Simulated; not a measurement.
All-electron atom: Rf4+ in [Rn] 5f14 (the NIST ground configuration). Calculated with a radial shooting solver on a logarithmic mesh with Libxc functionals: scalar-relativistic Kohn-Sham, PBE, spin-polarised, spherical densities, finite nucleus; Fermi nuclear charge, rms radius 5.95 fm (estimated from 0.836 A^(1/3) + 0.57 fm).

Local quantities along the radius. ELF = 1/(1 + alpha^2) is the electron localisation function; alpha = (tau - tau_W)/tau_unif compares the Pauli kinetic energy density with that of the uniform gas (summed over spins); 4 pi r^2 rho is in e/bohr. tau is taken from the large components.

r (bohr),ELF,alpha,4 pi r^2 rho
0.0004825,1.000,0.01279,18.37
0.0006435,1.000,0.01468,26.12
0.0008651,1.000,0.01737,36.92
0.001154,1.000,0.02111,50.78
0.001539,0.999,0.02667,68.29
0.002053,0.999,0.03541,89.20
0.00276,0.997,0.05058,112.9
0.003681,0.994,0.07754,135.0
0.004909,0.983,0.1310,151.6
0.0066,0.941,0.2514,157.6
0.008803,0.789,0.5177,151.1
0.01174,0.489,1.022,138.7
0.01566,0.335,1.409,136.8
0.02105,0.470,1.061,160.9
0.02808,0.701,0.6535,198.7
0.03745,0.734,0.6021,211.3
0.05036,0.489,1.023,182.5
0.06716,0.363,1.326,170.4
0.08958,0.626,0.7736,203.1
0.1195,0.655,0.7256,193.7
0.1606,0.336,1.406,140.6
0.2142,0.563,0.8803,153.0
0.2858,0.694,0.6640,140.4
0.3842,0.333,1.417,72.99
0.5124,0.497,1.006,59.28
0.6834,0.623,0.7772,52.75
0.9115,0.479,1.042,32.29
1.226,0.511,0.9777,17.67
1.635,0.496,1.008,7.470
2.18,0.225,1.855,1.748
2.931,0.020,7.051,0.1700
3.909,0.000,61.11,0.005819

On this mesh the ELF has minima near r = 0.016, 0.067, 0.16, 0.44, 1.1 bohr, which separate the shells, and maxima near 0.032 (0.75), 0.10 (0.70), 0.29 (0.69), 0.59 (0.63), 1.4 (0.53).

Run time: the run behind this took 0.5 s of wall time on one thread (processor not recorded).
